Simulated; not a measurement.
Species: CH5AlO, charge 0, multiplicity 1. SMILES: C[O][AlH2]

Atoms: C1, O2, Al3, H4, H5, H6, H7, H8. Bonds: C1-O2, C1-H4, C1-H5, C1-H6, O2-Al3, Al3-H7, Al3-H8.

Optimised bond lengths (Å) and angles (degrees) at several levels: HF/def2-TZVP with the program; SVWN5/def2-TZVP with the program; r2SCAN/def2-TZVP with the program.

```
coordinate  HF/def2-TZVP  SVWN5/def2-TZVP  r2SCAN/def2-TZVP
----------  ------------  ---------------  ----------------
C1-O2              1.386            1.392             1.408
C1-H4              1.088            1.109             1.098
C1-H5              1.085            1.105             1.095
O2-Al3             1.665            1.685             1.689
Al3-H7             1.570            1.584             1.576
Al3-H8             1.578            1.595             1.585
O2-C1-H4           112.1            112.7             112.4
O2-C1-H5           110.2            110.3             109.8
```
